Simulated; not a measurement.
Np IV, 90 electrons, occupied as [Rn] 5f4 (the NIST ground configuration). All-electron calculation, Dirac Kohn-Sham, LDA (Slater exchange, Perdew-Wang correlation), spin-unpolarised, spherical densities, point nucleus; open shells are shared between the two j in proportion to 2j + 1. Program: a radial shooting solver on a logarithmic mesh with Libxc functionals.

Normalised radial functions P(r) = r R(r) (large component), r in bohr:

| r | 5d3/2 | 6p3/2 | 6d3/2 |
|---|---|---|---|
| 0.0009926 | 0.0001 | 0.0013 | 0.0000 |
| 0.001579 | 0.0002 | 0.0029 | 0.0001 |
| 0.002491 | 0.0006 | 0.0066 | 0.0002 |
| 0.00393 | 0.0016 | 0.0145 | 0.0005 |
| 0.00625 | 0.0048 | 0.0311 | 0.0015 |
| 0.009861 | 0.0139 | 0.0613 | 0.0044 |
| 0.01556 | 0.0396 | 0.1080 | 0.0126 |
| 0.02455 | 0.1051 | 0.1559 | 0.0335 |
| 0.03904 | 0.2462 | 0.1462 | 0.0784 |
| 0.06159 | 0.4393 | -0.0011 | 0.1395 |
| 0.09718 | 0.4668 | -0.2067 | 0.1468 |
| 0.1546 | -0.0401 | -0.0952 | -0.0168 |
| 0.2439 | -0.6872 | 0.2911 | -0.2168 |
| 0.3847 | -0.1937 | 0.0400 | -0.0353 |
| 0.607 | 1.0478 | -0.4706 | 0.3303 |
| 0.9654 | 1.0887 | 0.1669 | 0.0798 |
| 1.523 | 0.3507 | 0.8734 | -0.5464 |
| 2.403 | 0.0346 | 0.5732 | -0.7050 |
| 3.822 | 0.0006 | 0.1097 | -0.3323 |
| 6.03 | 0.0000 | 0.0045 | -0.0498 |

5d3/2: eigenvalue -132.43 eV, 2 radial nodes at r = 0.151, 0.413 bohr, <r> = 0.847 bohr, 90 % of the charge inside 1.23 bohr. 6p3/2: eigenvalue -44.352 eV, 4 radial nodes at r = 0.0615, 0.172, 0.395, 0.895 bohr, <r> = 1.81 bohr, 90 % of the charge inside 2.59 bohr. 6d3/2 (empty): eigenvalue -23.223 eV, 3 radial nodes at r = 0.150, 0.400, 1.02 bohr, <r> = 2.45 bohr, 90 % of the charge inside 3.58 bohr.

Timing: the run behind this took 0.3 s (wall time) on one thread (processor not recorded).
